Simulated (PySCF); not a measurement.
**ECD: `C[Si](O)(O)[C@@H]1C[C@@H]1F`, C$_{4}$H$_{9}$FO$_{2}$Si**

Cartesian coordinates in Å; atom numbers follow the order of the lines, from 1:
```xyz
17

C     2.2073   -0.5333   -0.4015
Si    0.6210    0.4993   -0.5603
O     0.6334    1.7907    0.4396
O     0.4223    1.0970   -2.0588
C    -0.8951   -0.5896   -0.2421
C    -2.1422    0.0350    0.3354
C    -1.3080   -0.8762    1.1619
F    -0.5707   -0.3183    2.1804
H     2.2690   -1.0323    0.5603
H     2.2613   -1.2961   -1.1706
H     3.0886    0.0932   -0.5021
H     0.6091    1.6428    1.3824
H     0.7278    1.9789   -2.2530
H    -1.0541   -1.4046   -0.9344
H    -3.1104   -0.3106    0.0072
H    -2.1052    1.0871    0.5721
H    -1.6613   -1.8510    1.4738
```

Theory: TDDFT wB97X-D/def2-SVPD circular dichroism and optical rotation, one conformer, gas phase (PySCF). Geometry: GFN2-xTB.

The molecule is flexible and this is one conformer; a measurement averages over conformers.

Task: What are the CIP labels of the stereocentres?

Result: C5 R, C7 S.

Task: Which excitations and rotatory strengths does the calculation give?

Result: Rotatory strengths R in 10⁻⁴⁰ esu² cm², velocity form and length form (origin at the centre of mass); f in length form.
```
state  E (eV)  λ (nm)       f  R (velocity)  R (length)                                  main
    1    7.80     159   0.055         -10.4       -10.5                        HOMO→LUMO 0.81
    2    8.00     155   0.022          +7.2        +6.0  HOMO→LUMO+1 0.63, HOMO−1→LUMO+1 0.09
    3    8.31     149   0.004          -1.2        -0.2  HOMO−1→LUMO+1 0.30, HOMO→LUMO+3 0.17
    4    8.53     145  0.0008          -4.7        -4.6  HOMO→LUMO+2 0.25, HOMO−2→LUMO+1 0.22
    5    8.58     145   0.032          -4.8        -4.3  HOMO→LUMO+2 0.52, HOMO−2→LUMO+1 0.17
    6    8.78     141   0.005          -5.6        -6.1    HOMO−3→LUMO 0.39, HOMO→LUMO+3 0.10
    7    8.84     140   0.020          +1.0        -0.8  HOMO−1→LUMO 0.27, HOMO−1→LUMO+2 0.13
    8    8.91     139   0.005         -14.3       -13.4  HOMO→LUMO+3 0.26, HOMO−2→LUMO+1 0.12
    9    9.05     137   0.059         +17.8       +17.2    HOMO−1→LUMO 0.12, HOMO−2→LUMO 0.10
   10    9.16     135   0.097         -19.2       -19.2  HOMO−1→LUMO+2 0.30, HOMO−2→LUMO 0.15
   11    9.18     135   0.055         +11.9       +12.6  HOMO−1→LUMO+2 0.26, HOMO→LUMO+6 0.22
   12    9.29     133   0.020         +12.8       +10.6  HOMO−4→LUMO 0.33, HOMO−1→LUMO+3 0.13
```

For state 7 the two forms differ in sign, so the sign of R isn't settled.

Among the states computed, the strongest CD band (largest |R|) is state 10. The largest dissymmetry factor in size, g = 4R/(D+G), with D and G the electric and magnetic dipole strengths, is -0.064 for state 4 (velocity form, f = 0.0009), among bands with |R| over 0.5. The mirror image has the same energies and oscillator strengths and all R with the opposite sign.

The PySCF run behind this (17 atoms in its input) took 3 min (wall time) on one thread of Arm Neoverse V1, with a peak memory of 1.1 GiB. The host was shared with other jobs.
